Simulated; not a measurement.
Born–Oppenheimer molecular dynamics of ClF₃H₂Hf (7 atoms, charge 0, multiplicity 1). It starts at the highest image of a converged band. Of that band: A vibrational analysis at the climbing image gives one clearly imaginary mode, 71i cm⁻¹, and a faint second one (30i cm⁻¹) that may be numerical noise or a soft torsion: probably a first-order saddle point.

Computed with RKS BLYP-D4/def2-SVP.

```json
{"ensemble": "NVE (velocity Verlet)", "time step": "0.5 fs", "steps asked": "200", "starting velocities drawn for": "100 K", "seed": "10887"}
```

Frames 1 fs apart, positions in Å, forces in eV/Å.

Velocities at 85.0 fs (Å/ps):

```
Hf -0.09 -0.16 0.30
Cl -0.76 0.70 -0.82
F 0.63 0.51 -1.91
F 0.79 0.64 0.74
F 1.22 -0.64 -0.77
H -2.81 8.00 8.36
H -4.36 -13.50 4.16
```

```xyz
7
Properties=species:S:1:pos:R:3:forces:R:3 time_fs=85.0 energy_less_start_eV=0.033 T=49
Hf 0.083 0.286 -1.111 0.05 -0.57 -0.46
Cl 2.054 -0.135 0.151 -0.08 0.14 -0.02
F -0.038 -1.132 -2.425 0.02 0.48 0.31
F -1.493 0.150 -0.040 -0.10 0.00 0.15
F 0.033 2.006 -1.965 0.11 -0.04 0.01
H -0.182 -0.539 2.795 0.38 0.10 0.21
H -0.805 -0.767 2.438 -0.37 -0.10 -0.20
7
Properties=species:S:1:pos:R:3:forces:R:3 time_fs=86.0 energy_less_start_eV=0.031 T=52
Hf 0.083 0.286 -1.110 0.05 -0.58 -0.50
Cl 2.054 -0.134 0.150 -0.06 0.14 -0.01
F -0.037 -1.131 -2.427 0.02 0.49 0.32
F -1.492 0.151 -0.040 -0.12 -0.01 0.16
F 0.034 2.005 -1.966 0.11 -0.04 0.02
H -0.183 -0.530 2.804 -0.01 -0.04 0.00
H -0.810 -0.781 2.442 0.01 0.04 0.02
7
Properties=species:S:1:pos:R:3:forces:R:3 time_fs=87.0 energy_less_start_eV=0.035 T=47
Hf 0.083 0.285 -1.110 0.04 -0.58 -0.53
Cl 2.053 -0.133 0.149 -0.05 0.13 0.00
F -0.037 -1.130 -2.428 0.02 0.49 0.33
F -1.492 0.151 -0.039 -0.13 -0.01 0.16
F 0.035 2.004 -1.967 0.11 -0.04 0.02
H -0.185 -0.523 2.813 -0.35 -0.19 -0.20
H -0.816 -0.795 2.445 0.35 0.19 0.22
7
Properties=species:S:1:pos:R:3:forces:R:3 time_fs=88.0 energy_less_start_eV=0.038 T=42
Hf 0.082 0.285 -1.110 0.04 -0.57 -0.55
Cl 2.052 -0.132 0.148 -0.03 0.13 0.01
F -0.036 -1.129 -2.430 0.02 0.49 0.34
F -1.491 0.152 -0.038 -0.13 -0.01 0.17
F 0.037 2.004 -1.967 0.11 -0.04 0.02
H -0.189 -0.516 2.821 -0.47 -0.26 -0.28
H -0.819 -0.806 2.451 0.47 0.26 0.29
7
Properties=species:S:1:pos:R:3:forces:R:3 time_fs=89.0 energy_less_start_eV=0.035 T=46
Hf 0.082 0.285 -1.109 0.03 -0.56 -0.56
Cl 2.051 -0.132 0.147 -0.02 0.12 0.02
F -0.035 -1.128 -2.431 0.02 0.48 0.33
F -1.490 0.153 -0.037 -0.14 -0.01 0.17
F 0.038 2.003 -1.968 0.10 -0.03 0.02
H -0.198 -0.513 2.825 -0.34 -0.21 -0.20
H -0.817 -0.816 2.459 0.34 0.21 0.22
7
Properties=species:S:1:pos:R:3:forces:R:3 time_fs=90.0 energy_less_start_eV=0.031 T=52
Hf 0.082 0.285 -1.109 0.02 -0.54 -0.56
Cl 2.050 -0.131 0.147 0.00 0.12 0.03
F -0.035 -1.126 -2.432 0.02 0.47 0.33
F -1.490 0.153 -0.035 -0.14 -0.01 0.17
F 0.040 2.002 -1.969 0.10 -0.03 0.02
H -0.210 -0.511 2.828 0.00 -0.04 0.00
H -0.812 -0.823 2.469 0.00 0.04 0.01
7
Properties=species:S:1:pos:R:3:forces:R:3 time_fs=91.0 energy_less_start_eV=0.034 T=48
Hf 0.082 0.284 -1.109 0.01 -0.52 -0.56
Cl 2.050 -0.130 0.146 0.02 0.11 0.04
F -0.034 -1.124 -2.433 0.01 0.45 0.32
F -1.489 0.154 -0.034 -0.14 -0.01 0.17
F 0.041 2.002 -1.970 0.10 -0.03 0.03
H -0.223 -0.509 2.831 0.37 0.16 0.22
H -0.807 -0.830 2.480 -0.36 -0.15 -0.21
7
Properties=species:S:1:pos:R:3:forces:R:3 time_fs=92.0 energy_less_start_eV=0.036 T=45
Hf 0.082 0.284 -1.109 -0.01 -0.49 -0.55
Cl 2.049 -0.129 0.145 0.03 0.11 0.05
F -0.033 -1.122 -2.434 0.01 0.42 0.30
F -1.489 0.154 -0.033 -0.14 -0.01 0.16
F 0.043 2.001 -1.970 0.10 -0.03 0.03
H -0.231 -0.507 2.836 0.50 0.24 0.30
H -0.805 -0.838 2.488 -0.50 -0.24 -0.29
7
Properties=species:S:1:pos:R:3:forces:R:3 time_fs=93.0 energy_less_start_eV=0.031 T=52
Hf 0.082 0.284 -1.109 -0.02 -0.45 -0.53
Cl 2.048 -0.128 0.144 0.05 0.10 0.06
F -0.033 -1.120 -2.435 0.01 0.39 0.27
F -1.489 0.155 -0.032 -0.13 -0.01 0.16
F 0.044 2.000 -1.971 0.10 -0.03 0.03
H -0.235 -0.502 2.843 0.30 0.14 0.18
H -0.808 -0.849 2.494 -0.30 -0.14 -0.17
7
Properties=species:S:1:pos:R:3:forces:R:3 time_fs=94.0 energy_less_start_eV=0.029 T=56
Hf 0.082 0.283 -1.109 -0.04 -0.42 -0.51
Cl 2.047 -0.127 0.144 0.06 0.10 0.07
F -0.032 -1.117 -2.435 0.00 0.36 0.25
F -1.488 0.156 -0.030 -0.13 -0.01 0.15
F 0.046 1.999 -1.972 0.10 -0.03 0.03
H -0.236 -0.495 2.852 -0.06 -0.09 -0.04
H -0.814 -0.860 2.498 0.07 0.09 0.05
7
Properties=species:S:1:pos:R:3:forces:R:3 time_fs=95.0 energy_less_start_eV=0.032 T=51
Hf 0.082 0.283 -1.109 -0.06 -0.37 -0.48
Cl 2.046 -0.126 0.143 0.08 0.09 0.08
F -0.031 -1.115 -2.436 0.00 0.32 0.21
F -1.488 0.156 -0.029 -0.12 -0.02 0.14
F 0.048 1.998 -1.972 0.10 -0.02 0.03
H -0.238 -0.490 2.861 -0.35 -0.28 -0.22
H -0.819 -0.871 2.503 0.35 0.28 0.23
7
Properties=species:S:1:pos:R:3:forces:R:3 time_fs=96.0 energy_less_start_eV=0.032 T=50
Hf 0.082 0.282 -1.109 -0.08 -0.32 -0.44
Cl 2.046 -0.125 0.142 0.10 0.09 0.09
F -0.030 -1.112 -2.436 0.00 0.27 0.18
F -1.488 0.157 -0.027 -0.11 -0.02 0.13
F 0.049 1.998 -1.973 0.09 -0.02 0.03
H -0.243 -0.487 2.868 -0.41 -0.33 -0.26
H -0.821 -0.880 2.510 0.42 0.33 0.27
```

Of the whole run (100 fs, mean temperature of the second half 47 K): The conserved energy stayed within 0.034 meV per atom of its start (net change 0.031 meV per atom), so the integration is sound. The temperature averaged 0.47 of the 100 K drawn at the start: a run that starts near a minimum puts about half its kinetic energy into the potential. A run of 0.1 ps of so small a system gives no equilibrium averages. The orbitals stay closed-shell, which can raise the energy where a bond breaks towards radicals; this wasn't checked here.

The run took 6.4 min on 2 threads of Arm Neoverse V2, with other jobs on the host, peak memory 0.19 GiB.
